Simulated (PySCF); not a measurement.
O$_{2}$, charge +1, doublet, geometry from GFN2-xTB (a state made from the parent by changing its charge; the spin is typed, not shown lowest).

Here is a job for PySCF.
```python
from pyscf import gto, scf, dft, solvent

mol = gto.Mole()
mol.atom = '''
    O    -0.000000   -0.000000   -0.549573
    O     0.000000    0.000000    0.549573
'''
mol.basis = 'aug-cc-pvdz'
mol.charge = 1
mol.spin = 1
mol.verbose = 4
mol.build()

mf = dft.UKS(mol)
mf.xc = 'pbe'
mf = mf.PCM()
mf.with_solvent.method = 'COSMO'
mf.with_solvent.eps = 19.264
mf.kernel()
```

Problem. Give the nuclear repulsion energy at the level PBE/aug-cc-pVDZ, COSMO(2-propanol).

Solution. 30.8124 Eh

Problem. Give the total energy at the level PBE/aug-cc-pVDZ, COSMO(2-propanol).

Solution. -149.877298 Ha

Problem. What is the computed HOMO energy (PBE/aug-cc-pVDZ, COSMO(2-propanol))?

Solution. -11.35 eV

These values belong to the state on which the SCF converged, which isn't shown to be the lowest.
